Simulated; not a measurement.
Valence configurations of the thorium ion Th+ (all share [Rn]). Method: Dirac Kohn-Sham, PBE, spin-unpolarised, spherical densities, point nucleus; open shells fill j = l - 1/2 first; computed with a radial shooting solver on a logarithmic mesh with Libxc functionals. Energies are relative to 6d1 7s2; eigenvalues in eV.

valence          E (eV)  e(5f5/2)  e(6d3/2)  e(7p1/2)  e(7s1/2)
5f1 7s2          -0.496    -8.374         -         -    -9.517
5f0.5 6d1 7s1.5  -0.197    -9.053    -8.821         -    -9.447
6d1 7s2           0.000         -    -9.805         -   -10.038
6d1.5 7s1.5       0.151         -    -9.325         -    -9.697
6d2.5 7s0.5       0.660         -    -8.386         -    -9.027
6d0.5 7s2 7p0.5   1.669         -   -10.622    -7.115   -10.626
5f1 7s1 7p1       2.717    -9.248         -    -6.788   -10.021
5f2 6d1           3.310    -3.960    -6.387         -         -
7s2 7p1           3.508         -         -    -7.573   -11.193
5f1 7p2           5.968   -10.093         -    -7.215         -

NIST lists [Rn] 6d1 7s2 as the ground configuration; this level of theory puts 5f1 7s2 lower, by 0.496 eV. The energies are those of spherical spin-averaged densities, not of single terms.

Cost: 10 timed runs behind this took 0.23 to 0.27 s of wall time each (median 0.24 s), on one thread (processor not recorded).
